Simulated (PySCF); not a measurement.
A single-point calculation

[Ta(P5)(CO)2]2+ (singlet). PySCF 2.14.0, RKS B3LYP, Ta def2-SVP with ECP60, P def2-SVP, C def2-SVP, O def2-SVP; non-relativistic Hamiltonian with scalar-relativistic core potentials where named; density fitting; no spin-orbit coupling. Purpose: singlet excitations, Tamm-Dancoff B3LYP.

```python
mol = gto.M(atom='''
Ta     0.00000    -0.10927    -0.05535
P      0.00000     1.87492     1.22018
P     -1.88017     0.62982     1.78064
P     -1.82138    -1.28388     1.01587
P      1.82138    -1.28388     1.01587
P      1.88017     0.62982     1.78064
C      1.45538    -0.12213    -1.90336
O      2.20383    -0.10664    -2.73983
C     -1.45538    -0.12213    -1.90336
O     -2.20383    -0.10664    -2.73983''',
    basis={'Ta': 'def2-SVP', 'P': 'def2-SVP', 'C': 'def2-SVP', 'O': 'def2-SVP'},
    ecp={'Ta': 'def2-SVP'},
    charge=2, spin=0)
mf = dft.RKS(mol, xc='B3LYP')
mf.grids.atom_grid = (50, 194)
mf = mf.density_fit()  # fitting sets: Ta def2-universal-JKFIT, P def2-universal-JKFIT, C def2-universal-JKFIT, O def2-universal-JKFIT
mf.conv_tol = 1e-08; mf.max_cycle = 55
mf.kernel(dm0)  # dm0: converged density of the relaxed state
td = mf.TDA(); td.nstates = 8; td.kernel()
```

Run from Python with OMP_NUM_THREADS=4; the lines above give its settings. Where DIIS fails, smearing, a level shift and second-order steps follow.
It took 100 s on 4 threads of Arm Neoverse V1, on a shared host, from an already converged density.

Where do the frontier levels lie, over both spins?

HOMO -16.10 eV, LUMO -13.04 eV. 

What are the Mulliken charges and spins?


| atom | charge (e) | spin (e) |
| --- | --- | --- |
| Ta1 | 0.348 | 0.000 |
| P2 | 0.127 | 0.000 |
| P3 | 0.342 | 0.000 |
| P4 | 0.217 | 0.000 |
| P5 | 0.217 | 0.000 |
| P6 | 0.342 | 0.000 |
| C7 | 0.053 | 0.000 |
| O8 | 0.151 | 0.000 |
| C9 | 0.053 | 0.000 |
| O10 | 0.151 | 0.000 |

Which singlet excitations follow (Tamm-Dancoff, 8 states)?


```tsv
state	eV	oscillator strength
1	2.20	0.0026
2	2.22	0.0085
3	2.58	0.0094
4	2.61	0.0001
5	2.98	0.0157
6	3.09	0.0085
7	3.21	0.0000
8	3.26	0.0005
```
Functionals without range separation put charge-transfer states too low; the basis has no diffuse functions.

The geometry was relaxed with r2SCAN (Ta def2-SVP with ECP60, P def2-SVP, C def2-SVP, O def2-SVP).
